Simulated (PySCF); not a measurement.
Structure problem from calculated spectra and properties.

Elements present: C, H, S and Si. Monoisotopic mass: 120.0429 u.

| Property | Result |
| --- | --- |
| UV, strongest line | among the 10 lowest singlet transitions: S9 at 7.38 eV (168 nm, f = 0.099) [TDDFT B3LYP/def2-SVPD] |
| NMR, other nuclei | isotropic shieldings of nuclei other than C and H, by class: 406 (1 Si), 679 (1 S) ppm [GIAO KT2/pcSseg-1] |
| Valence photoelectron | vertical ionisation energy: 8.86 eV [ΔSCF B3LYP/def2-SVPD] |
| 1H NMR | chemical shifts (computed TMS as zero) by class: 4.73 (3 H), 2.24 (2 H), 1.57 (1 H), 0.98 (6 H) ppm [GIAO KT2/pcSseg-1] |
| Rotational structure | rotational constants A, B, C: 4.063, 1.159, 1.038 GHz [PBE0-D3(BJ)/def2-SVP] |
| 13C NMR | chemical shifts (computed TMS as zero) by class: 46.3 (1 C), 38.0 (1 C), 23.5 (2 C) ppm [GIAO KT2/pcSseg-1] |

Electronic properties: PySCF, gas phase, density fitting. Levels stand in brackets. Isolated species at its PBE0-D3(BJ)/def2-SVP geometry (one conformer only). NMR values are class means; diastereotopic atoms form classes of their own.

Q: Which formula fits the mass and the elements?

A: C4H12SSi (calculated 120.0429). No other formula that holds each of these elements comes within 0.0003 u with a fitting electron parity and a possible valence count.

Q: What is the compound? Reason from the data.

A: Numbering: `[CH3:1][CH:2]([CH3:3])[CH2:4][S:5][SiH3:6]`. Its formula, C4H12SSi, gives 0 degrees of unsaturation, so no ring and no π bond. 4 carbons fall into 3 classes; from least to most shielded: sp3 carbon bound to sulfur [C4] (46.3 ppm), sp3 CH carbon [C2] (38.0 ppm), methyl carbon [C1/C3] (23.5 ppm, 2 C). Hydrogen classes from least to most shielded: 3 H on an SiH3 silicon, Si6 (4.73 ppm), 2 H on an sp3 carbon bound to sulfur, C4 (2.24 ppm, a mean of values up to 1.4 ppm apart in this geometry), 1 H on an sp3 CH carbon, C2 (1.57 ppm), 6 H on 2 methyl carbons, C1/C3 (0.98 ppm, a mean of values up to 1.8 ppm apart in this geometry). The other shieldings belong to: 406 ppm, SiH3 silicon [Si6]; 679 ppm, sulfur bonded to C and Si [S5]. The first electron is taken from the HOMO, whose largest Löwdin shares are 0.68 on the sulfur bonded to C and Si, 0.10 on the SiH3 silicon and 0.09 on the sp3 carbon bound to sulfur. The optimised geometry has point group C1 and is an asymmetric top. Structure: `C(C)(C)CS[SiH3]`. Computed isomers that give other values at the same levels: `CS[Si](C)(C)C` (rotational constant A: 2.687 GHz; this holds for the one conformer computed); `CCC[SiH2]SC` (rotational constant A: 8.409 GHz; this holds for the one conformer computed). The assignments are read from this structure; whether some other isomer fits the data as well wasn't checked.

Conformer computed: `[CH3:1][CH:2]([CH3:3])[CH2:4][S:5][SiH3:6]`: C1–C2–C4–S5 63°, C2–C4–S5–Si6 -103°.

Wall times with 18 atoms in the input: KT2/pcSseg-1 NMR shielding, 34 s; TDDFT B3LYP/def2-SVPD, 85 s; PBE0-D3(BJ)/def2-SVP geometry optimisation (3 runs), 55 s to 4.8 min each. They ran on one thread of AMD EPYC (where recorded). The times give a sense of scale, and aren't a controlled comparison. Some hosts were shared with other jobs.
